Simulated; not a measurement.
Results of a calculation; reference values are marked as such.
Kinetic energies: the exact non-interacting value of the Kohn-Sham orbitals and orbital-free approximations, in hartree. Species: As [Ar] 3d10 4s2 4p3; In2+ [Kr] 4d10 5s1. Code: a radial shooting solver on a logarithmic mesh with Libxc functionals. Model: non-relativistic Kohn-Sham, PBE, spin-polarised, spherical densities, point nucleus. Every spin shell is full or empty, so the densities are truly spherical. Functionals are evaluated on that one density, not self-consistently.

| functional | As | In2+ |
|---|---|---|
| exact | 2234.14 | 5738.95 |
| Thomas-Fermi | 2098.2 | 5433.8 |
| von Weizsacker | 1067.0 | 2401.3 |
| TF + vW | 3165.1 | 7835.1 |
| TF + vW/5 | 2311.6 | 5914.0 |
| APBEK | 2235.6 | 5746.5 |
| Thakkar | 2222.9 | 5707.1 |
| Pearson | 2208.3 | 5686.3 |
| LKT | 2737.3 | 6849.6 |
| Ernzerhof | 2224.8 | 5716.8 |

Timing: of two timed runs behind this, the shorter needed 0.29 s of wall time and the longer 0.31 s, on one thread (processor not recorded).
